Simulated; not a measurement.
Ra, 88 electrons, occupied as [Hg] 6p5.75 7s2 7p0.25 (fractional occupations, a model configuration).

All-electron calculation, Dirac Kohn-Sham, AM05, spin-unpolarised, spherical densities, finite nucleus; open shells fill j = l - 1/2 first; Fermi nuclear charge, rms radius 5.7211 fm. Program: a radial shooting solver on a logarithmic mesh with Libxc functionals.

Energy parts (Ry):
| part | energy |
|---|---|
| total | -50052.6065 |
| kinetic | 59874.2922 |
| electron-nucleus | -127960.3074 |
| Hartree | 18891.5599 |
| exchange-correlation | -858.1513 |

Orbitals (lengths in bohr, moments of r in powers of bohr; <r^-3> diverges for s and p1/2; r(max) is where P^2 peaks):
orbital  occ.  eigenvalue (Ry)      <r>  <r^-3>    r(max)   <1/r>
1s1/2       2        -7631.233  0.01458       -  0.008790   113.3
2s1/2       2        -1401.344  0.06049       -   0.05193   28.40
2p1/2       2        -1350.550  0.04923       -   0.03744   28.37
2p3/2       4        -1124.814  0.05891   30060   0.04587   21.64
3s1/2       2        -347.5900   0.1573       -    0.1463   10.38
3p1/2       2        -324.2689   0.1481       -    0.1357   10.29
3p3/2       4        -272.8941   0.1656    7310    0.1526   8.519
3d3/2       4        -234.8872   0.1432    1295    0.1177   8.424
3d5/2       6        -224.2226   0.1484    1022    0.1222   8.050
4s1/2       2        -85.25750   0.3440       -    0.3267   4.438
4p1/2       2        -74.86134   0.3431       -    0.3230   4.332
4p3/2       4        -61.76562   0.3789    1877    0.3564   3.717
4d3/2       4        -44.90472   0.3780   308.4    0.3451   3.533
4d5/2       6        -42.47064   0.3890   237.0    0.3549   3.401
4f5/2       6        -20.37701   0.3850   56.33    0.3056   3.112
4f7/2       8        -19.77170   0.3907   53.00    0.3099   3.063
5s1/2       2        -17.80737   0.7324       -    0.6897   1.929
5p1/2       2        -13.92668   0.7677       -    0.7137   1.816
5p3/2       4        -11.03876   0.8495   411.3    0.7869   1.591
5d3/2       4         -5.39166   0.9790   52.93    0.8680   1.353
5d5/2       6         -4.98181    1.010   40.03    0.8935   1.304
6s1/2       2         -2.63696    1.672       -     1.518  0.7877
6p1/2       2         -1.60264    1.903       -     1.683  0.6853
6p3/2    3.75         -1.17810    2.157   58.28     1.889  0.5952
7s1/2       2         -0.26575    4.612       -     4.007  0.2713
7p1/2    0.25         -0.10959    6.043       -     5.076  0.2055
7p3/2       0         -0.07830    6.904   4.332     5.734  0.1799

The highest occupied level is 7p1/2 at -1.491 eV. The electron density at the nucleus is 4.422e+06 e/bohr^3. The density falls to 0.001 e/bohr^3 at r = 5.62 bohr. Summed over all electrons, <r^2> = 115.5 bohr^2, which gives a Langevin (diamagnetic) susceptibility term of -91.5 x 10^-6 cm^3/mol.

The calculation behind this took 0.21 s on one thread (processor not recorded).
